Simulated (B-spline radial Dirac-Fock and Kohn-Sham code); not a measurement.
Electron momentum distribution of Pa⁵⁸⁺: Compton profiles

System: Pa⁵⁸⁺ in the configuration [Ar] 3d10 4s2 4p3.

Input of the calculation (task.json; shells as n, l, electrons):

```json
{"items": [{
  "Z": 91,
  "q": 58,
  "cfg": [[1, 0, 2], [2, 0, 2], [2, 1, 6], [3, 0, 2], [3, 1, 6], [3, 2, 10], [4, 0, 2], [4, 1, 3]],
  "A": 231,
  "rrms": 5.6995,
  "do": ["scatter"],
  "s": [0.0, 0.06, 0.08, 0.09, 0.12, 0.14, 0.18, 0.22, 0.27, 0.34, 0.41, 0.51, 0.63, 0.78, 0.96, 1.18, 1.46, 1.8, 2.22, 2.74, 3.39, 4.18, 5.16],
  "pz": [0, 0.1, 0.2, 0.3, 0.4, 0.5, 0.6, 0.8, 1.0, 1.2, 1.4, 1.6, 1.8, 2.0, 2.5, 3.0, 4.0, 5.0, 7.0, 10.0, 15.0, 20.0, 30.0, 40.0, 60.0, 100.0],
  "hv_scatter": [1000, 2000, 8047.8, 10000, 20000, 30000, 50000, 500000]
}]}
```

Command: `python xray_run.py task.json out`

Model: the impulse approximation on relativistic Hartree-Fock (Dirac-Fock) wave functions, averaged over the configuration. Program: a radial finite-basis atomic code. pz is in atomic units of momentum; subshell profiles are per electron, for a selection of subshells; open shells are spread over both j values by their weights.

```tsv
pz	J total	J 3s1/2	J 3p1/2	J 4p3/2
0	1.122	0.0575	0.0337	0.0662
0.5	1.119	0.0573	0.0337	0.0662
0.6	1.117	0.0572	0.0337	0.0662
0.8	1.113	0.0569	0.0337	0.0662
1	1.109	0.0566	0.0337	0.0662
1.2	1.103	0.0562	0.0337	0.0661
1.4	1.097	0.0557	0.0337	0.0660
1.6	1.089	0.0552	0.0337	0.0658
1.8	1.081	0.0546	0.0337	0.0656
2	1.071	0.0539	0.0337	0.0652
2.5	1.045	0.0520	0.0336	0.0640
3	1.014	0.0497	0.0336	0.0619
4	0.9449	0.0444	0.0333	0.0552
5	0.8711	0.0385	0.0327	0.0454
7	0.7362	0.0264	0.0304	0.0241
10	0.5896	0.0128	0.0242	0.00841
15	0.3986	0.00500	0.0117	0.00655
20	0.2525	0.00463	0.00418	0.00269
30	0.1105	0.00234	0.00131	0.000537
40	0.05529	0.000575	0.00121	0.000465
60	0.01873	0.000147	0.000509	0.000136
100	0.004465	8.61e-05	6.65e-05	9.64e-06
```

J(0) = 1.122. The 4s1/2 subshell gives the largest part, 17 %.

Mean momentum ⟨p⟩ by subshell (a.u.): 1s1/2 109, 2s1/2 38.8, 2p1/2 50.4, 2p3/2 40.9, 3s1/2 19.8, 3p1/2 23.4, 3p3/2 20.7, 3d3/2 24.7, 3d5/2 23.8, 4s1/2 12.3, 4p1/2 13.8, 4p3/2 12.8.
